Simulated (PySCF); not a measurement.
Predicted microwave data (CAM-B3LYP/def2-SVPD in PySCF (dipole) on a GFN2-xTB geometry, gas phase) for one isomer of C3H10O2Si2:

- Rotational constants: A = 2969, B = 944.8, C = 837.5 MHz
- Dipole components: |μa| = 0.83 D, |μb| = 0.27 D, |μc| = 0.20 D
- Inertial defect: -101.67 u·Å²
- κ: -0.90

Question: Which structure is it? (One computed conformer of each.)
A. `[CH2:1]=[C:2]([CH2:3][SiH3:4])[O:5][SiH2:6][OH:7]` with C1–C2–C3–Si4 -117°, C1–C2–O5–Si6 -3°, C2–O5–Si6–O7 61°, O5–Si6–O7–H 49°
B. `C[Si]1(O[SiH2]OC1)C`
C. `[O:1]=[C:2]([CH2:3][CH2:4][SiH3:5])[O:6][SiH3:7]` with O1–C2–C3–C4 26°, C2–C3–C4–Si5 -48°, O1–C2–O6–Si7 0°
D. `[CH3:1][O:2][CH2:3][SiH2:4][SiH2:5][CH:6]=[O:7]` with C1–O2–C3–Si4 -174°, O2–C3–Si4–Si5 34°, C3–Si4–Si5–C6 24°, Si4–Si5–C6–O7 52°

Answer: A. It is C=C(C[SiH3])O[SiH2]O, an asymmetric top, point group C1. The candidates at the same level (rigid rotor, commonest isotopes):

```tsv
SMILES	A (MHz)	B (MHz)	C (MHz)	μa (D)	μb (D)	μc (D)	Δ (u·Å²)	point group	rotor
COC[SiH2][SiH2]C=O	1913	1626	1112	0.87	1.12	1.35	-120.48	C1	asymmetric top
C=C(C[SiH3])O[SiH2]O	2969	944.8	837.5	0.83	0.27	0.20	-101.67	C1	asymmetric top
C[Si]1(C)CO[SiH2]O1	2846	1328	1320	1.56	0.42	0.00	-175.34	Cs	near-prolate asymmetric top
O=C(CC[SiH3])O[SiH3]	4564	867.6	757.7	1.93	1.83	0.01	-26.17	C1	near-prolate asymmetric top
```

`COC[SiH2][SiH2]C=O` has B 72 % too high; `C[Si]1(C)CO[SiH2]O1` has C 58 % too high; `O=C(CC[SiH3])O[SiH3]` has A 54 % too high. No structure here is proved a minimum.

Time and hardware: 4 timed runs behind this (TDDFT CAM-B3LYP/def2-SVPD; inputs of 17 atoms) took 64 s to 2.9 min of wall time each, on one thread of various Arm Neoverse and Intel Xeon processors. The hosts were shared with other jobs, which can slow a run.
